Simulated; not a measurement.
**Question.** Name a neutral molecule of C, Cl, Si and H with HOMO–LUMO gap (ωB97M-V/def2-TZVPP) between 12.25 and 12.55 eV and HOMO–LUMO gap (B3LYP/def2-TZVPP) between 8.00 and 8.30 eV (PBE0-D4/def2-TZVP geometry).

**Answer.** `C[SiH2]CCCl` (12.48 eV, 8.03 eV); `CC([SiH3])CCl` (12.49 eV, 8.08 eV). Other molecules can fit too; these were computed, each in one conformer that needn't be the lowest.

B3LYP here is the variant with VWN-RPA as its local correlation; programs differ in this.

Wall-clock times of runs on species here: PBE0-D4/def2-TZVP relaxation (2 runs), 22 to 26 s each. They ran on 4 threads of Arm Neoverse V2. Shared hosts; development build.
